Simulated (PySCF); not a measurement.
InCl2(SMe), CH3Cl2InS.
Cartesian coordinates in Å at the PBE0-D3(BJ)/def2-SVP level; atoms count from 1:
```xyz
8
CH3Cl2InS angstrom
In     0.5001    1.4817   -0.7581
Cl     2.4448    0.2357   -1.1175
Cl     0.5017    3.6734   -1.5348
S     -1.3393    0.4282    0.2966
C     -0.6171   -1.2000    0.7108
H      0.0286   -1.5862   -0.0883
H     -1.4681   -1.8827    0.8414
H     -0.0508   -1.1502    1.6499
```

Computed, not measured: TDDFT wB97X-D/def2-SVPD, vertical, gas phase, core orbitals frozen in the response, def2 core potentials past Kr in PySCF 2.14.0, density-fitted response routines. Spin–orbit coupling is left out.

What does the calculation give for the low-lying excited states?

```json
{"state": "S1", "E (eV)": "4.05", "λ (nm)": "306.3", "ν̃ (cm⁻¹)": "32640", "f": "0.0067", "|μ| (D)": "0.66", "main configurations (H = HOMO, L = LUMO)": "H→L (97%)"}
{"state": "S2", "E (eV)": "5.12", "λ (nm)": "242.4", "ν̃ (cm⁻¹)": "41260", "f": "0.013", "|μ| (D)": "0.81", "main configurations (H = HOMO, L = LUMO)": "H→L+1 (60%), H-1→L (38%)"}
{"state": "S3", "E (eV)": "5.56", "λ (nm)": "223.2", "ν̃ (cm⁻¹)": "44810", "f": "0.022", "|μ| (D)": "1.03", "main configurations (H = HOMO, L = LUMO)": "H-2→L (91%)"}
{"state": "S4", "E (eV)": "5.61", "λ (nm)": "220.9", "ν̃ (cm⁻¹)": "45260", "f": "0.0005", "|μ| (D)": "0.15", "main configurations (H = HOMO, L = LUMO)": "H-3→L (95%)"}
{"state": "S5", "E (eV)": "5.76", "λ (nm)": "215.2", "ν̃ (cm⁻¹)": "46460", "f": "0.177", "|μ| (D)": "2.85", "main configurations (H = HOMO, L = LUMO)": "H-4→L (44%), H-1→L (27%), H→L+1 (19%)"}
{"state": "S6", "E (eV)": "5.98", "λ (nm)": "207.3", "ν̃ (cm⁻¹)": "48250", "f": "0.014", "|μ| (D)": "0.77", "main configurations (H = HOMO, L = LUMO)": "H-5→L (58%), H-1→L+1 (22%), H→L+2 (11%)"}
{"state": "S7", "E (eV)": "6.07", "λ (nm)": "204.4", "ν̃ (cm⁻¹)": "48930", "f": "0.026", "|μ| (D)": "1.06", "main configurations (H = HOMO, L = LUMO)": "H→L+2 (38%), H-5→L (28%), H-1→L+1 (20%)"}
{"state": "S8", "E (eV)": "6.14", "λ (nm)": "201.8", "ν̃ (cm⁻¹)": "49550", "f": "0.0062", "|μ| (D)": "0.51", "main configurations (H = HOMO, L = LUMO)": "H-1→L+1 (55%), H→L+2 (31%)"}
{"state": "S9", "E (eV)": "6.30", "λ (nm)": "196.8", "ν̃ (cm⁻¹)": "50810", "f": "0.325", "|μ| (D)": "3.69", "main configurations (H = HOMO, L = LUMO)": "H-4→L (41%), H-1→L (27%), H→L+1 (16%)"}
{"state": "S10", "E (eV)": "6.56", "λ (nm)": "188.9", "ν̃ (cm⁻¹)": "52930", "f": "0.0006", "|μ| (D)": "0.15", "main configurations (H = HOMO, L = LUMO)": "H-2→L+1 (98%)"}
```

Triplets, Tamm–Dancoff:

```csv
state,E (eV),λ (nm),"main configurations (H = HOMO, L = LUMO)"
T1,3.70,334.8,H→L (95%)
T2,4.55,272.7,H-1→L (91%)
T3,4.88,254.2,H→L+1 (93%)
T4,5.18,239.3,H-2→L (94%)
```

The lowest singlet lies at 4.05 eV (306 nm, ultraviolet) and is weak; its leading configuration is HOMO→LUMO (97%). The strongest level in the table is S9 at 6.30 eV (197 nm, f = 0.325). Löwdin shares by element: HOMO sulfur 73%, carbon 12%, indium 7%; LUMO indium 38%, chlorine 36%, sulfur 22%. The listed states span 2.52 eV, and the widest gap between neighbours is 1.07 eV (S1 to S2). Weighted by f, the mean energy of these states is 6.04 eV. Of the 10 states listed, 6 reach f = 0.01 and 1 stays under 0.0005. The vertical ionisation energy (ΔSCF) is 9.77 eV, 3.20 eV above S10. The window holds the lowest 10 singlets.

One conformer stands for the species.

The TDDFT wB97X-D/def2-SVPD run behind this (8 atoms in its input) took 71 s of wall time on one thread (processor not recorded).
